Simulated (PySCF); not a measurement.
Hf(C5H4CN)Cl3, C₆H₄Cl₃HfN (singlet state).
SMILES: `N#C[c-]12->[Hf+]345([Cl])([Cl])([Cl])<-[cH]([cH]->3[cH]->41)[cH]->52`

The closed-shell ground state was solved at several levels (PySCF, density fitting, gas phase). Geometry: PBE0-D3(BJ)/def2-SVP; no solvent, vibrations or thermal averaging. Atoms past krypton carry effective core potentials; spin–orbit coupling is left out.

```tsv
level	basis functions	total energy (Eh)	HOMO (eV)	LUMO (eV)	gap (eV)	dipole (D)
PBE0/pcSseg-1 (def2-TZVP on Hf)	251	-1713.7967	-8.39	-2.48	5.91	5.18
B3LYP/def2-SVPD	288	-1714.1115	-8.12	-2.70	5.42	5.18
```

(1) What might B3LYP/pcSseg-1 (def2-TZVP on Hf) (251 basis functions) give for the same quantities?

(2) Over all these levels, which gives the widest orbital gap and which the narrowest?

(3) How far do the dipole and the HOMO energy spread over the levels?

Answers

(1) Total energy -1714.6594 Eh, HOMO -8.12 eV, LUMO -2.62 eV, gap 5.50 eV, dipole 5.12 D.

(2) PBE0/pcSseg-1 (def2-TZVP on Hf) (global hybrid, 25 % exact exchange) has the widest, 5.91 eV, and B3LYP/def2-SVPD (global hybrid, 20 % exact exchange) the narrowest, 5.42 eV. Functional and basis both differ between the two, so the spread mixes both effects.

(3) The dipole runs from 5.12 to 5.18 D (mean 5.16 D) and the HOMO from -8.39 to -8.12 eV.

Wall-clock times with 15 atoms in the input: B3LYP/pcSseg-1 Hf:def2-TZVP NMR shielding, 91 s; PBE0/pcSseg-1 Hf:def2-TZVP NMR shielding, 2.1 min; TDDFT B3LYP/def2-SVPD, 14 min. They ran on one thread of AMD EPYC. This isn't a like-for-like benchmark. The hosts were shared with other jobs, which can slow a run.
